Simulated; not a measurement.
**Cost against result**

Saddle point of CH₄BFO, closed shell (CH₄BFO ([CH3][B]([OH])[F]) → CH₂BF ([CH2][B][F]) + H₂O (still joined by a long B–O bond); bonds formed: O2–H4; bonds broken: C3–H4; bonds weakened to dative contacts: B1–O2), PBE0-D4/def2-TZVP structure:

```xyz
8
angstrom
B -0.3930 0.4351 0.4198
O -0.2930 -1.0642 0.8342
C 0.2852 0.5181 -0.8561
H -0.1251 -0.9631 -0.2874
F -1.2473 1.1243 1.1507
H 0.4726 -1.3139 1.3677
H 1.2195 -0.0150 -1.0284
H 0.0813 1.2786 -1.6004
```

Barriers are electronic and count from the start structure reached by relaxing down the imaginary mode.

Basis: as named in each row; cores frozen in the correlated methods. B3LYP uses VWN-RPA correlation. Extrapolation: Hartree–Fock as exp(−7.88 √X), correlation as X^−2.97.

Times are rough, for one single point on 2 threads of a shared host (Arm Neoverse V1).

The estimate by CCSD(T) at an estimated basis limit (MP2 extrapolated from triple and quadruple zeta, plus CCSD(T) − MP2 in triple zeta) is 370.2 kJ/mol.

| method | basis | time (s) | barrier (kJ/mol) | method less estimate |
| --- | --- | --- | --- | --- |
| SPW92 | def2-TZVPP | 1 | 316.8 | -53.4 |
| PBE-D4 | def2-TZVPP | 2 | 335.5 | -34.7 |
| BLYP-D4 | def2-TZVPP | 2 | 348.2 | -22.1 |
| PBE0-D4 | def2-TZVPP | 2 | 357.0 | -13.3 |
| BHLYP-D4 | def2-TZVPP | 2 | 389.5 | 19.3 |
| B3LYP-D4 | def2-TZVPP | 2 | 364.4 | -5.8 |
| CAM-B3LYP-D4 | def2-TZVPP | 2 | 370.9 | 0.6 |
| r2SCAN-D4 | def2-TZVPP | 3 | 355.3 | -15.0 |
| r2SCAN0-D4 | def2-TZVPP | 4 | 368.2 | -2.0 |
| B2PLYP | def2-TZVPP | 4 | 368.8 | -1.4 |
| PBE-QIDH | def2-TZVPP | 4 | 371.2 | 0.9 |
| RPA on PBE | def2-TZVPP | 4 | 366.9 | -3.4 |
| wB97X-V | def2-TZVPP | 6 | 372.6 | 2.4 |
| B97M-V | def2-TZVPP | 7 | 368.7 | -1.6 |
| wB97M-V | def2-TZVPP | 7 | 362.9 | -7.3 |
| MP2 | def2-QZVPP | 15 | 366.0 | -4.3 |
| CCSD(T) | def2-TZVPP | 51 | 370.9 | 0.6 |

All methods are single points on the PBE0-D4 structures.

The T1 diagnostic stays at or below 0.013.

Labels in which every atom is bracketed show which atoms are joined, not bond orders.
